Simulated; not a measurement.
A set of 12 reactions (substitution), with CCSD(T)/CBS values in kJ/mol:

```json
{"reaction": "`FC[O][SnH3]` + H₂S → `SC[O][SnH3]` + H–F", "ΔE": "-12.6"}
{"reaction": "`CCCC(C)=O` + H₂Te → `CCC[TeH]` + `CC=O`", "ΔE": "18.8"}
{"reaction": "`CBC(O)F` + H₂S → `CBC(F)S` + H₂O", "ΔE": "-34.3"}
{"reaction": "`N=C([SiH3])BO` + NH₃ → `N=C(N)BO` + SiH₄", "ΔE": "-7.0"}
{"reaction": "`[CH3][GaH2]` + `C=C(O)S` → `C=C(O)SC` + `[GaH3]`", "ΔE": "40.5"}
{"reaction": "`CO[C](=N)[SnH3]` + `C=N` → `C=NC(=N)OC` + `[SnH4]`", "ΔE": "-12.3"}
{"reaction": "`O=CC(F)(F)Cl` + H–F → `FC(F)(F)Cl` + `C=O`", "ΔE": "22.8"}
{"reaction": "`CC(C)CCO` + HCl → `CC(C)CCl` + CH₃OH", "ΔE": "26.4"}
{"reaction": "`BCC(O)=S` + `FCS` → `BCSCF` + `OC=S`", "ΔE": "25.1"}
{"reaction": "`C[C](=O)[GeH2][F]` + H–F → `CC(=O)F` + `[F][GeH3]`", "ΔE": "-19.4"}
{"reaction": "`CC(C)C(C)O` + `[CH3][Al]([OH])[F]` → `CC(C)[O][Al]([CH3])[F]` + `CCO`", "ΔE": "53.5"}
{"reaction": "`C[N](C)[AlH][Cl]` + `O[Si]O` → `CO[Si]O` + `C[NH][AlH][Cl]`", "ΔE": "28.5"}
```

Calculated with an electronic-structure code (gas phase, PBE0-D4/def2-TZVP geometries, no zero-point term in ΔE). CCSD(T)/CBS is the MP2 limit (def2-TZVPP, def2-QZVPP) plus CCSD(T) − MP2 in def2-TZVPP, frozen cores. This one scheme is used for every species. Functionals use def2-TZVPP. B3LYP here is the variant with VWN-RPA as its local correlation; programs differ in this. Elements past krypton have def2 core potentials. For Ga, Ge, Sn, Te outer-core shells are correlated without core-valence functions, which leaves a few kJ/mol of doubt a bond. Scalar relativity is left out up to krypton. One conformer a species, not always the lowest. Close contacts that the SMILES don't draw, and that count in the energies: S···B 2.17 Å in `CBC(F)S`.

Q: Give the mean, mean absolute and largest difference (level minus CCSD(T)/CBS, kJ/mol) for: PBE-D4, r2SCAN-D4, ωB97X-V, B2PLYP, PBE, PBE0, B3LYP, HF/def2-TZVPP, MP2/def2-TZVPP, SCS-MP2/def2-TZVPP, CCSD/def2-TZVPP, CCSD(T)/def2-TZVPP, MP2/CBS(def2), CCSD/CBS(def2). (Estimate.)

A: Computed: 
```
             level  mean  mean absolute  largest
            PBE-D4  -5.1            6.3    -14.5
         r2SCAN-D4  -4.8            8.7    -19.8
           ωB97X-V  -3.2           10.4    -20.9
            B2PLYP  -3.6            8.1    -15.4
               PBE  -5.9            7.7    -16.9
              PBE0  -5.4            8.4    -18.0
             B3LYP  -5.2           12.3     22.7
     HF/def2-TZVPP  -5.5           21.4     50.4
    MP2/def2-TZVPP  -0.7            2.9     -6.8
SCS-MP2/def2-TZVPP  -1.5            3.7     -8.4
   CCSD/def2-TZVPP   0.3            6.1     14.0
CCSD(T)/def2-TZVPP   0.0            4.0      8.5
     MP2/CBS(def2)  -0.7            5.2    -12.6
    CCSD/CBS(def2)   0.3            2.2      8.2
```

The largest T1 diagnostic in the set is 0.018, for `OC=S` (customary mark 0.02).

CCSD(T)/CBS is a level of theory with its own doubt, and the functionals carry their triple-zeta basis error, so these figures describe this set and don't rank the functionals.

Wall times of runs on species here (2 to 18 atoms): PBE-D4/def2-TZVPP single point (45 runs), 0.2 to 17 s each on 2 to 4 threads, plus one NVIDIA H100 GPU for 4 of the runs; r2SCAN-D4/def2-TZVPP single point (45 runs), 0.45 to 19 s each on 2 to 4 threads, plus one NVIDIA H100 GPU for 4 of the runs; wB97X-V/def2-TZVPP single point (45 runs), 0.4 to 39 s each on 2 to 4 threads, plus one NVIDIA H100 GPU for 4 of the runs; PBE0-D4/def2-TZVP relaxation (45 runs), 0.6 s to 3.1 min each on 2 to 4 threads, plus one NVIDIA H100 GPU for 5 of the runs; CCSD(T)/def2-TZVPP single point (45 runs), 0.25 s to 9.5 min each on 2 to 4 threads, plus one NVIDIA H100 GPU for 5 of the runs; PBE0-D4/def2-TZVP vibrational analysis (32 runs), 0.8 s to 5 min each on 2 to 4 threads. They ran on various AMD EPYC, Arm Neoverse and Intel Xeon processors (where recorded). Some hosts and some GPUs were shared, so the times are rough. The program was a development build.
